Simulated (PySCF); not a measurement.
C2H, charge +1, singlet, at a GFN2-xTB geometry (a state made from the parent by changing its charge); BLYP/def2-SVP (PySCF).

Input for PySCF:
```python
from pyscf import gto, scf, dft

mol = gto.Mole()
mol.atom = '''
    C    -0.00000000   -0.00000000   -0.71786075
    C     0.00000000    0.00000000    0.45571621
    H     0.00000000    0.00000000    1.57286727
'''
mol.basis = 'def2-svp'
mol.charge = 1
mol.verbose = 4
mol.build()

mf = dft.RKS(mol)
mf.xc = 'blyp'
mf.kernel()
mf.analyze()
```

**Question.** Write the output that PySCF gives for this input, abridged.

**Answer.** 
```
PySCF version 2.14.0

[INPUT] verbose = 4
[INPUT] num. atoms = 3
[INPUT] num. electrons = 12
[INPUT] charge = 1
[INPUT] spin (= nelec alpha-beta = 2S) = 0
[INPUT] symmetry False subgroup None
[INPUT] Mole.unit = angstrom
[INPUT] Symbol           X                Y                Z      unit          X                Y                Z       unit  Magmom
[...]
nuclear repulsion = 20.4609057027219
number of shells = 15
number of NR pGTOs = 55
number of NR cGTOs = 33
basis = def2-svp
ecp = {}

******** <class 'pyscf.dft.rks.RKS'> ********
method = RKS
initial guess = minao
damping factor = 0
level_shift factor = 0
DIIS = <class 'pyscf.scf.diis.CDIIS'>
diis_start_cycle = 1
diis_space = 8
diis_damp = 0
SCF conv_tol = 1e-09
SCF conv_tol_grad = None
SCF max_cycles = 50
direct_scf = True
direct_scf_tol = 1e-13
XC library pyscf.dft.libxc version 7.1.2
    S. Lehtola, C. Steigemann, M. J. T. Oliveira, and M. A. L. Marques,  SoftwareX 7, 1–5 (2018)
XC functionals = blyp
    A. D. Becke,  Phys. Rev. A 38, 3098 (1988)
    C. Lee, W. Yang, and R. G. Parr,  Phys. Rev. B 37, 785 (1988)
    B. Miehlich, A. Savin, H. Stoll, and H. Preuss,  Chem. Phys. Lett. 157, 200 (1989)
radial grids:
    Treutler-Ahlrichs [JCP 102, 346 (1995); DOI:10.1063/1.469408] (M4) radial grids

becke partition: Becke, JCP 88, 2547 (1988); DOI:10.1063/1.454033
pruning grids: <function nwchem_prune>
grids dens level: 3
symmetrized grids: False
atomic radii adjust function: <function treutler_atomic_radii_adjust>
small_rho_cutoff = 0
Set gradient conv threshold to 3.16228e-05
Initial guess from minao.
tot grids = 38048
init E= -76.6904063206792
[...]
cycle= 1 E= -75.8859649667971  delta_E= 0.804  |g|= 0.594  |ddm|= 2.22
[...]
cycle= 2 E= -72.8856476959041  delta_E=    3  |g|= 2.73  |ddm|= 2.58

WARN: HOMO -0.598703126824942 == LUMO -0.598703126824938

cycle= 3 E= -75.8858860327629  delta_E=   -3  |g|= 0.55  |ddm|= 2.13
[...]
cycle= 4 E= -75.9307230503091  delta_E= -0.0448  |g|= 0.481  |ddm|= 1.81
[...]
cycle= 5 E= -75.9269352240461  delta_E= 0.00379  |g|= 0.391  |ddm|= 1.85
[...]
cycle= 6 E= -75.897585856333  delta_E= 0.0293  |g|= 0.584  |ddm|= 1.85
[...]
cycle= 7 E= -75.92765810609  delta_E= -0.0301  |g|= 0.384  |ddm|= 1.85
[...]
cycle= 8 E= -75.905066547239  delta_E= 0.0226  |g|= 0.563  |ddm|= 1.84
[...]
cycle= 9 E= -75.9057147543826  delta_E= -0.000648  |g|= 0.561  |ddm|= 0.00158
[...]
cycle= 10 E= -75.8977689827753  delta_E= 0.00795  |g|= 0.495  |ddm|= 1.81

WARN: HOMO -0.638890476636429 == LUMO -0.638681804151035

cycle= 11 E= -75.9349902888887  delta_E= -0.0372  |g|= 0.469  |ddm|= 1.81
[...]
cycle= 12 E= -75.9163129020039  delta_E= 0.0187  |g|= 0.429  |ddm|= 1.81
[...]
cycle= 13 E= -75.9197224914427  delta_E= -0.00341  |g|= 0.416  |ddm|= 0.0319
[...]
cycle= 14 E= -75.9363481477661  delta_E= -0.0166  |g|= 0.348  |ddm|= 1.54
[...]
cycle= 15 E= -75.9165592392834  delta_E= 0.0198  |g|= 0.528  |ddm|= 1.84
[...]
cycle= 16 E= -75.9038680257124  delta_E= 0.0127  |g|= 0.566  |ddm|= 0.0307
[...]
cycle= 17 E= -75.9209579927448  delta_E= -0.0171  |g|= 0.514  |ddm|= 0.0411
[...]
cycle= 18 E= -75.9213160447841  delta_E= -0.000358  |g|= 0.412  |ddm|= 1.82
[...]
cycle= 19 E= -75.8972551695287  delta_E= 0.0241  |g|= 0.495  |ddm|= 1.55
[...]
cycle= 20 E= -75.9381027112497  delta_E= -0.0408  |g|= 0.34  |ddm|= 1.58
[...]
cycle= 21 E= -75.7931643244827  delta_E= 0.145  |g|= 0.822  |ddm|= 1.87
[...]
cycle= 22 E= -75.9150307665246  delta_E= -0.122  |g|= 0.436  |ddm|= 1.85
[...]
cycle= 23 E= -75.9236539184068  delta_E= -0.00862  |g|= 0.403  |ddm|= 1.05
[...]
cycle= 24 E= -75.8849403285166  delta_E= 0.0387  |g|= 0.62  |ddm|= 1.84
[...]
cycle= 25 E= -75.7472164673979  delta_E= 0.138  |g|= 0.909  |ddm|= 0.232
[...]
cycle= 26 E= -75.7452349967924  delta_E= 0.00198  |g|= 0.907  |ddm|= 0.0341
[...]
cycle= 27 E= -75.8440403401305  delta_E= -0.0988  |g|= 0.721  |ddm|= 0.163
[...]
cycle= 28 E= -75.9315134705148  delta_E= -0.0875  |g|= 0.367  |ddm|= 1.84
[...]
cycle= 29 E= -75.9106139407795  delta_E= 0.0209  |g|= 0.448  |ddm|= 1.55
[...]
cycle= 30 E= -75.8927953321298  delta_E= 0.0178  |g|= 0.597  |ddm|= 1.83
[...]
cycle= 31 E= -75.9196280209364  delta_E= -0.0268  |g|= 0.417  |ddm|= 1.82

WARN: HOMO -0.630501895407178 == LUMO -0.62952342044645

cycle= 32 E= -75.9198008826012  delta_E= -0.000173  |g|= 0.416  |ddm|= 0.847
[...]
cycle= 33 E= -75.9334242765631  delta_E= -0.0136  |g|= 0.361  |ddm|=  1.5
[...]
cycle= 34 E= -75.9334676476599  delta_E= -4.34e-05  |g|= 0.361  |ddm|= 0.0297
[...]
cycle= 35 E= -75.9149498904588  delta_E= 0.0185  |g|= 0.535  |ddm|= 1.83
[...]
cycle= 36 E= -75.8996327027729  delta_E= 0.0153  |g|= 0.581  |ddm|= 0.16
[...]
cycle= 37 E= -75.9024300434293  delta_E= -0.0028  |g|= 0.573  |ddm|= 0.168
[...]
cycle= 38 E= -75.8990705838937  delta_E= 0.00336  |g|= 0.582  |ddm|= 0.0701
[...]
cycle= 39 E= -75.9217443652586  delta_E= -0.0227  |g|= 0.518  |ddm|= 0.252
[...]
cycle= 40 E= -76.0059122497974  delta_E= -0.0842  |g|= 0.151  |ddm|=  1.5
[...]
cycle= 41 E= -75.972622826799  delta_E= 0.0333  |g|= 0.317  |ddm|= 1.73
[...]
cycle= 42 E= -75.9696643218186  delta_E= 0.00296  |g|= 0.299  |ddm|= 1.59
[...]
cycle= 43 E= -75.9963333503551  delta_E= -0.0267  |g|= 0.228  |ddm|= 1.67
[...]
cycle= 44 E= -75.9367201867781  delta_E= 0.0596  |g|= 0.455  |ddm|= 0.866
[...]
cycle= 45 E= -75.9506149251277  delta_E= -0.0139  |g|= 0.333  |ddm|= 1.77
[...]
cycle= 46 E= -75.9300431418937  delta_E= 0.0206  |g|= 0.38  |ddm|= 0.565
[...]
cycle= 47 E= -76.0068276687758  delta_E= -0.0768  |g|= 0.148  |ddm|= 1.34
[...]
cycle= 48 E= -75.9665502077943  delta_E= 0.0403  |g|= 0.36  |ddm|= 1.62
[...]
cycle= 49 E= -76.0054356688446  delta_E= -0.0389  |g|= 0.163  |ddm|= 1.23
[...]
cycle= 50 E= -75.9626171734025  delta_E= 0.0428  |g|= 0.315  |ddm|= 1.67
SCF not converged.
SCF energy = -75.9626171734025
**** SCF Summaries ****
Total Energy =                         -75.962617173402492
Nuclear Repulsion Energy =              20.460905702721924
One-electron Energy =                 -137.002400709476774
Two-electron Energy =                   40.578877833352365
Two-electron Coulomb Energy =           51.328404331177481
DFT Exchange-Correlation Energy =      -10.749526497825116
HOMO-LUMO gap [eV] =                     0.051983807122938
**** MO energy ****
[...]
 ** Mulliken pop on meta-lowdin orthogonal AOs  **
 ** Mulliken pop  **
[...]
 ** Mulliken atomic charges  **
charge of    0C =      0.13633
charge of    1C =      0.59553
charge of    2H =      0.26813

WARN: System has nonzero charge 1; the dipole moment is origin-dependent.
Location of origin: [0. 0. 0.]

Dipole moment(X, Y, Z, Debye): -0.67483,  0.83975,  4.01848
```

The run did not converge; its last values are not results.
